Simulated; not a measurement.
The numbers below are computed, except where a source is named.
Neutral copernicium, 112 electrons, occupied as [Rn] 5f14 6d10 7s2 (a chosen configuration; the ground configuration is not known).

Code: a radial shooting solver on a logarithmic mesh with Libxc functionals. Model: Dirac Kohn-Sham, LDA (Slater exchange, Perdew-Wang correlation), spin-unpolarised, spherical densities, point nucleus.

Energy parts (hartree):
| part | energy |
|---|---|
| total | -47500.7909 |
| kinetic | 69554.6034 |
| electron-nucleus | -133290.6342 |
| Hartree | 16917.9681 |
| exchange-correlation | -682.7282 |

Orbitals (lengths in bohr, moments of r in powers of bohr; <r^-3> diverges for s and p1/2):
orbital,occ.,eigenvalue (hartree),<r^4>,<r^-3>
1s1/2,2,-7085.994,6.085e-08,-
2s1/2,2,-1440.045,7.308e-06,-
2p1/2,2,-1394.421,3.867e-06,-
2p3/2,4,-994.0062,0.00001174,74030
3s1/2,2,-385.1409,0.0002653,-
3p1/2,2,-365.0421,0.0002164,-
3p3/2,4,-268.1974,0.0004815,20120
3d3/2,4,-240.1584,0.0002894,3647
3d5/2,6,-223.7229,0.0003537,2426
4s1/2,2,-109.6874,0.005003,-
4p1/2,2,-100.2822,0.004868,-
4p3/2,4,-72.70127,0.009687,5891
4d3/2,4,-59.08760,0.009168,1046
4d5/2,6,-54.66747,0.01080,669.9
4f5/2,6,-36.78549,0.008837,182.4
4f7/2,8,-35.48564,0.009534,165.1
5s1/2,2,-28.30015,0.07251,-
5p1/2,2,-24.18542,0.08001,-
5p3/2,4,-16.26318,0.1588,1683
5d3/2,4,-10.56992,0.2107,269.6
5d5/2,6,-9.45885,0.2510,168.8
6s1/2,2,-5.02151,1.279,-
6p1/2,2,-3.56661,1.742,-
5f5/2,6,-2.75810,0.5564,33.76
5f7/2,8,-2.52581,0.6166,29.97
6p3/2,4,-1.93458,4.267,321.5
6d3/2,4,-0.37999,18.97,30.31
7s1/2,2,-0.35894,72.94,-
6d5/2,6,-0.26259,29.64,16.93

The highest occupied level is 6d5/2 at -7.145 eV. The density falls to 0.001 e/bohr^3 at r = 4.30 bohr.

Time and hardware: the run behind this took 0.23 s on one thread (processor not recorded).
